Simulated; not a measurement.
`[NH2][Ti]([OH])([OH])[Cl]` + `CC1=CC(C(F)(F)F)=[O+][Ga-]([CH3])([CH3])[O]1` → `CC1=CC(C(F)(F)F)=[O+][Ti-]([OH])([OH])([Cl])[O]1` + `[CH3][Ga]([CH3])[NH2]`  (redistribution)

Calculated with an electronic-structure code (gas phase, PBE0-D4/def2-TZVP geometries, no zero-point term in ΔE). CBS: MP2 limit from def2 TZ/QZ plus the TZ coupled-cluster correction, frozen cores. For Ga, Ti outer-core shells are correlated without core-valence functions, which leaves a few kJ/mol of doubt a bond. Scalar relativity is left out up to krypton. Each species was taken in one conformer, which may not be the lowest.

`[NH2][Ti]([OH])([OH])[Cl]`:

Cartesian coordinates in Å:
```
N -0.448 -1.280 0.616
Ti 0.393 0.161 -0.213
O 0.761 1.330 1.080
O -0.686 0.896 -1.435
Cl 2.226 -0.574 -1.249
H -0.649 -2.166 0.174
H -0.640 -1.321 1.607
H 0.602 2.269 1.186
H -1.560 0.686 -1.765
```

`CC1=CC(C(F)(F)F)=[O+][Ga-]([CH3])([CH3])[O]1`:

Cartesian coordinates in Å:
```
C 0.847 2.983 0.213
C 0.364 1.573 0.099
C -1.002 1.330 -0.145
C -1.536 0.061 -0.263
C -3.042 -0.086 -0.529
F -3.243 -0.736 -1.674
F -3.670 1.089 -0.611
F -3.613 -0.785 0.451
O -0.950 -1.051 -0.183
Ga 0.982 -1.278 0.143
C 1.163 -1.943 1.978
C 1.769 -1.856 -1.555
O 1.241 0.678 0.235
H 1.316 3.119 1.190
H 0.047 3.711 0.087
H 1.621 3.154 -0.539
H -1.663 2.176 -0.244
H 2.200 -1.881 2.316
H 0.851 -2.988 2.047
H 0.545 -1.357 2.660
H 1.410 -1.232 -2.376
H 1.505 -2.893 -1.776
H 2.859 -1.787 -1.526
```

`CC1=CC(C(F)(F)F)=[O+][Ti-]([OH])([OH])([Cl])[O]1`:

Cartesian coordinates in Å:
```
C -2.708 0.490 -0.970
C -1.332 0.241 -0.449
C -0.255 0.051 -1.336
C 1.002 -0.185 -0.837
C 2.169 -0.439 -1.797
F 1.799 -0.366 -3.075
F 2.677 -1.653 -1.585
F 3.134 0.455 -1.595
O 1.347 -0.230 0.381
Ti 0.387 0.098 2.121
O -0.706 -0.919 3.109
O 1.935 -0.371 2.862
Cl 0.198 2.261 2.581
O -1.191 0.207 0.798
H -2.751 0.466 -2.057
H -3.390 -0.256 -0.557
H -3.045 1.466 -0.612
H -0.418 0.073 -2.401
H -1.654 -0.920 2.955
H 2.802 -0.469 2.464
```

`[CH3][Ga]([CH3])[NH2]`:

Cartesian coordinates in Å:
```
C 0.836 -1.159 1.265
Ga 0.001 -0.050 -0.128
C -0.847 1.704 0.141
N 0.014 -0.710 -1.829
H 1.226 -2.093 0.858
H 1.659 -0.621 1.742
H 0.113 -1.400 2.049
H -0.135 2.414 0.570
H -1.224 2.119 -0.795
H -1.682 1.623 0.842
H 0.418 -1.593 -2.090
H -0.379 -0.235 -2.623
```

```json
{"species": "`[NH2][Ti]([OH])([OH])[Cl]`", "CCSD(T)/CBS(def2) energy (Eh)": "-1516.36985"}
{"species": "`CC1=CC(C(F)(F)F)=[O+][Ga-]([CH3])([CH3])[O]1`", "CCSD(T)/CBS(def2) energy (Eh)": "-2646.12821"}
{"species": "`CC1=CC(C(F)(F)F)=[O+][Ti-]([OH])([OH])([Cl])[O]1`", "CCSD(T)/CBS(def2) energy (Eh)": "-2102.88560"}
{"species": "`[CH3][Ga]([CH3])[NH2]`", "CCSD(T)/CBS(def2) energy (Eh)": "-2059.60461"}
```

(1) Work out ΔE.

Largest T1 diagnostic among the species: 0.024, so the coupled-cluster value is less sure than usual.

## Answers

(1) ΔE = (-2102.88560) + (-2059.60461) − (-1516.36985) − (-2646.12821) = 0.00785 Eh = +20.6 kJ/mol.

From r2SCAN to r2SCAN0 (25 % exact exchange), in def2-TZVPP and without D4, ΔE moves by +5.4 kJ/mol. In def2-TZVPP, CCSD(T) changes the Hartree–Fock value by −13.7 kJ/mol (the triples alone add −4.7 kJ/mol) and MP2 changes it by −9.2 kJ/mol. Leaving LDA and LC-ωPBE aside and taking each functional with its dispersion term where it has one, the values, not all of them listed here, spread over 13.0 kJ/mol, from B97M-V to BHLYP-D4. LDA lies −8.7 kJ/mol from PBE without D4.

Wall-clock times of runs on species here (9 to 23 atoms): PBE0-D4/def2-TZVPP single point (4 runs), 1.9 to 6.5 s each on 2 to 11 threads, plus one NVIDIA H100 GPU for 2 of the runs; BHLYP-D4/def2-TZVPP single point (4 runs), 2 to 7 s each on 2 to 11 threads, plus one NVIDIA H100 GPU for 2 of the runs; LC-wPBE/def2-TZVPP single point (3 runs), 2.4 to 4.9 s each on 2 to 11 threads, plus one NVIDIA H100 GPU for 2 of the runs; PBE0-D4/def2-TZVP relaxation (4 runs), 15 to 71 s each on 2 to 11 threads, plus one NVIDIA H100 GPU for 3 of the runs; CCSD(T)/def2-TZVPP single point (4 runs), 4.9 s to 3.8 min each on 2 to 11 threads, plus one NVIDIA H100 GPU for 3 of the runs; PBE0-D4/def2-TZVP vibrational analysis (2 runs), 73 s to 3 min each on 2 to 4 threads, plus one NVIDIA H100 GPU for one of the runs. The processor was AMD EPYC 7R13 (where recorded). Some hosts and some GPUs were shared, so the times are rough. The program was a development build.
